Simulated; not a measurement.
Reactions of CH₇AsOSi, SMILES `CO[AsH][SiH3]`.

Calculated with an electronic-structure code (gas phase, PBE0-D4/def2-TZVP geometries, no zero-point term in ΔE). CBS: MP2 limit from def2 TZ/QZ plus the TZ coupled-cluster correction, frozen cores. This one scheme is used for every species. Functionals use def2-TZVPP. For As, Ge outer-core shells are correlated without core-valence functions, which leaves a few kJ/mol of doubt a bond. Scalar relativity is left out up to krypton. Each species was taken in one conformer, which may not be the lowest.

| reaction | r2SCAN-D4 (kcal/mol) |
| --- | --- |
| `CO[AsH][SiH3]` + `C[NH][GeH3]` → `C[NH][GeH2][SiH3]` + `CO[AsH2]` | 0.1 |
| `CO[AsH][SiH3]` + `C=C(S)Cl` → `CO[AsH2]` + `C=C(Cl)S[SiH3]` | -9.0 |
| `CO[AsH][SiH3]` + `CC[Si]N` → `CC[AsH][SiH3]` + `CO[Si]N` | -35.8 |
| `CO[AsH][SiH3]` + trisilane → `[SiH3][SiH2][SiH2][SiH3]` + `CO[AsH2]` | 1.2 |
| `CO[AsH][SiH3]` + `C[SiH](O)O` → `C[SiH](O)O[SiH3]` + `CO[AsH2]` | -20.0 |
| `CO[AsH][SiH3]` + `O[SiH](Cl)Cl` → `CO[SiH](Cl)Cl` + `O[AsH][SiH3]` | 0.0 |
| `CO[AsH][SiH3]` + `N=C1OCO1` → `N=C1OC([SiH3])O1` + `CO[AsH2]` | 9.5 |
| `CO[AsH][SiH3]` + `N[SiH](O)F` → `CO[SiH](N)F` + `O[AsH][SiH3]` | 1.3 |
| `CO[AsH][SiH3]` + `OC(F)CF` → `OC(F)([SiH3])CF` + `CO[AsH2]` | 11.1 |
| `CO[AsH][SiH3]` + `O[Si]S` → `[SiH3]O[Si]S` + `CO[AsH2]` | -19.0 |

Give the CCSD(T)/CBS values in the same order. (Best estimate.)

The program gave: 0.4, -9.4, -36.8, 1.7, -21.0, -0.1, 9.0, 1.5, 10.9, -20.1 kcal/mol.

Largest T1 diagnostic: 0.015, for `O[Si]S`.

Wall-clock times of runs on species here (5 to 14 atoms): PBE0-D4/def2-TZVPP single point (24 runs), 1.2 to 8.5 s each on 2 to 4 threads, plus one NVIDIA H100 GPU for one of the runs; PBE0-D4/def2-TZVP vibrational analysis (18 runs), 50 s to 13 min each on 2 to 4 threads. They ran on various AMD EPYC, Arm Neoverse and Intel Xeon processors (where recorded). Some hosts and some GPUs were shared, so the times are rough. The program was a development build.
